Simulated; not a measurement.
One change: `CB(C)CS` becomes `CB(C)[SiH3]`.

PBE0-D4/def2-TZVP geometries, multiplicity 1. Each molecule was computed in one conformer, which needn't be the lowest. `CB(C)CS` holds a close contact that its SMILES doesn't draw: S···B 2.35 Å.

```csv
property,`CB(C)CS`
HOMO energy (B3LYP/def2-TZVPP) / eV,-6.89
HOMO–LUMO gap (PBE/def2-TZVPP) / eV,4.94
LUMO energy (B3LYP/def2-TZVPP) / eV,-0.27
size of the dipole moment (B3LYP/def2-TZVPP) / D,1.01
HOMO–LUMO gap (ωB97M-V/def2-TZVPP) / eV,11.00
HOMO energy (PBE0/def2-TZVPP) / eV,-7.11
```

What does the change do to each property? (Best estimate.)

Computed: 
```
                                        property  `CB(C)[SiH3]`  shift
             HOMO energy (B3LYP/def2-TZVPP) / eV          -7.42  -0.53
             HOMO–LUMO gap (PBE/def2-TZVPP) / eV           4.12  -0.82
             LUMO energy (B3LYP/def2-TZVPP) / eV          -1.50  -1.23
size of the dipole moment (B3LYP/def2-TZVPP) / D           1.36   0.35
         HOMO–LUMO gap (ωB97M-V/def2-TZVPP) / eV          10.39  -0.61
              HOMO energy (PBE0/def2-TZVPP) / eV          -7.59  -0.48
```

With PBE0 the HOMO falls by 0.48 eV and the LUMO falls by 1.29 eV, so the gap narrows by about 0.81 eV. PBE moves the HOMO by -0.46 eV and ωB97M-V by -0.46 eV. Dipoles are sizes alone; their direction can turn.

B3LYP here is the variant with VWN-RPA as its local correlation; programs differ in this.

Positive LUMOs are unbound, so they and the gaps depend on the basis.

Wall-clock times of runs on species here (13 to 14 atoms): PBE0-D4/def2-TZVPP single point (2 runs), 2.2 to 2.9 s each; B97M-V/def2-TZVPP single point, 7 s; wB97M-V/def2-TZVPP single point (2 runs), 9 to 11 s each; PBE0-D4/def2-TZVP relaxation (2 runs), 26 to 44 s each; PBE0-D4/def2-TZVP vibrational analysis, 1.8 min. They ran on 4 threads of Arm Neoverse V2. The hosts were shared with other jobs. The program was a development build.
